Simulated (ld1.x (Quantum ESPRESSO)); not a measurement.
U, TM: configuration errors across variants

uranium, norm-conserving Troullier–Martins (Kleinman–Bylander form), made with ld1.x (Quantum ESPRESSO) 7.5 (Wu–Cohen, scalar-relativistic). Core [Xe] 4f14 5d10 6s2, reference 5f3 6p6 6d1 7s1 7p0 (charge +1). Waves: 7s (bound): rc 3.65 bohr; 6p (bound): rc 2.85 bohr; 6d (bound): rc 3.00 bohr; 5f (bound): rc 1.80 bohr. Local part: all-electron potential smoothed inside 1.40 bohr (lloc = -2). Core correction: Bessel-smoothed model core inside 0.95 bohr.

All-electron excitation energies from the reference (eV): (1) 5f3 6p6 6d1 7s2 7p0 -6.743; (2) 5f3 6p6 6d1 7s0 7p0 11.985; (3) 5f3 6p6 6d0 7s0 7p0 30.096; (4) 5f3 6p6 6d1 7s0 7p2 -0.081; (5) 5f3 6p6 6d2 7s0 7p0 1.484; (6) 5f4 6p6 6d0 7s1 7p0 -0.603.

Tests that are not counted but printed errors over 1 eV. “base”: 5f3 6p6 6d0 7s2 7p0 (solver errors, printed error -11.5 eV). “all radii but the core radius scaled by about 0.79 (s 2.86, p 2.24, d 2.36, f 1.42 bohr); local potential all-electron potential smoothed inside 1.10 bohr (lloc = -2)”: 5f3 6p6 6d1 7s0 7p2 (solver errors, printed error -7.4 eV); 5f4 6p6 6d0 7s1 7p0 (solver errors, printed error -750 eV). “all radii but the core radius scaled by about 0.86 (s 3.14, p 2.46, d 2.58, f 1.54 bohr); local potential all-electron potential smoothed inside 1.20 bohr (lloc = -2)”: 5f3 6p6 6d1 7s0 7p2 (solver errors, printed error -7.4 eV); 5f4 6p6 6d0 7s1 7p0 (solver errors, printed error -719 eV).

A true bound ghost makes a file unfit for plane-wave use even where its test errors are small: the radial tests pick states by their node count and pass the ghost by. Where a test does run into it, the solver fails or the error is huge.

Errors AE − PS in meV (a dash: test not solved or not reliable):

| change | (1) | (2) | (3) | (4) | (5) | (6) | bound ghosts |
| --- | --- | --- | --- | --- | --- | --- | --- |
| base | +21 | -15 | -29 | +365 | -15 | -34 | s |
| all radii but the core radius scaled by about 0.79 (s 2.86, p 2.24, d 2.36, f 1.42 bohr); local potential all-electron potential smoothed inside 1.10 bohr (lloc = -2) | +2.4 | -12 | -28 | – | -11 | – | s, p |
| all radii but the core radius scaled by about 0.86 (s 3.14, p 2.46, d 2.58, f 1.54 bohr); local potential all-electron potential smoothed inside 1.20 bohr (lloc = -2) | +1.1 | -14 | -27 | – | -14 | – | s, p |
| all radii but the core radius scaled by about 1.09 (s 3.98, p 3.10, d 3.26, f 1.96 bohr); local potential all-electron potential smoothed inside 1.52 bohr (lloc = -2) | +5.8 | -17 | -41 | +293 | -11 | -36 | s |
| all radii but the core radius scaled by about 1.19 (s 4.32, p 3.38, d 3.56, f 2.14 bohr); local potential all-electron potential smoothed inside 1.66 bohr (lloc = -2) | +4.1 | -22 | -64 | +279 | -3.3 | -22 | s |
| all radii but the core radius scaled by about 1.24 (s 4.54, p 3.54, d 3.74, f 2.24 bohr); local potential all-electron potential smoothed inside 1.74 bohr (lloc = -2) | +2.7 | -29 | -87 | +251 | +3.3 | -13 | s |

Q: Give the same row for: all radii but the core radius scaled by about 1.34 (s 4.90, p 3.82, d 4.02, f 2.42 bohr); local potential all-electron potential smoothed inside 1.88 bohr (lloc = -2).

A: -0.3, -45, -128, +193, +14, -1.7; bound ghosts: s.

Run times: 7 timed runs behind this took 2 to 2.4 s of wall time each (median 2.1 s), on one thread (processor not recorded).
